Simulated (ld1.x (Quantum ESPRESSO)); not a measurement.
The numbers below are computed, except where a source is named.
Pseudopotentials across the periodic table

Generated with ld1.x 7.5 (TM, RRKJ, ultrasoft, PAW), atompaw 4.2 or ONCVPSP 4.0.1. The cutoff is in Ry: for ld1.x and atompaw files where the sum of valence levels is converged to 10 mRy in a Bessel basis, for ONCV files where the hardest occupied wave has 1 mHa per electron of residual kinetic energy. The error is the largest all-electron minus pseudo excitation energy over each file’s own four to seven test configurations (ionisations up to +4, promotions, holes and added fractions of an electron), all of which were solved. The labels leave out finer settings (local radius, basis sizes, second energies), which also bear on the numbers. Spin-polarised tests are not counted. The rows are a selection from randomly drawn settings: files with unsolved tests, undetermined cutoffs or missed reference levels are left out.

A true bound ghost makes a file unfit for plane-wave use even where its test errors are small: the radial tests pick states by their node count and pass the ghost by.

```csv
element,potential,cutoff (Ry),largest error (meV),bound ghosts
Si,"TM semilocal, PBE, scalar-relativistic, rc 1.90/2.40 (sp), local p, core correction yes, reference 3s2 3p2",15,+41,none
Fe,"TM, PW91, scalar-relativistic, rc 0.75/1.40/1.75 (spd), local s, core correction yes, reference 3s2 3p6 3d6 4s0 4p0",200,+258,none
Cu,"PAW, PW91, scalar-relativistic, rc 1.10/1.10/1.50 (spd), local smoothed, core correction yes, reference 3s2 3p6 3d10 4s1 4p0",80,-53,none
Re,"TM, LDA (PZ), fully relativistic, rc 2.05/2.50/2.65 (spd), local s, core correction yes, reference 5d5 6s1.5 6p0",30,-597,none
At,"TM, PBE, fully relativistic, rc 1.50/1.65/1.70 (spd), local smoothed, core correction yes, reference 6s2 6p5",70,-164,"s, d3/2, d5/2, p3/2, p1/2"
```

**Question.** Fill in the row for Tl: TM, LDA (PZ), scalar-relativistic, rc 2.00/2.25 (sp), local smoothed, core correction yes, reference 6s1.75 6p1.25.

**Answer.** cutoff 18 Ry, largest error -304 meV, bound ghosts: d.

**Question.** Fill in the row for Cd: PAW, revPBE, scalar-relativistic, rc 2.05/3.30/1.20 (spd), local smoothed, core correction yes, reference 4d10 5s2 5p0.

**Answer.** cutoff 80 Ry, largest error -131 meV, bound ghosts: none.

**Question.** Fill in the row for Ne: TM, PW91, scalar-relativistic, rc 0.50/0.70 (sp), local p, core correction yes, reference 2s2 2p6.

**Answer.** cutoff 300 Ry, largest error +110 meV, bound ghosts: none.

Timing: 8 timed runs behind this took 0.65 to 2.9 s of wall time each (median 1.6 s), on one thread (processor not recorded).
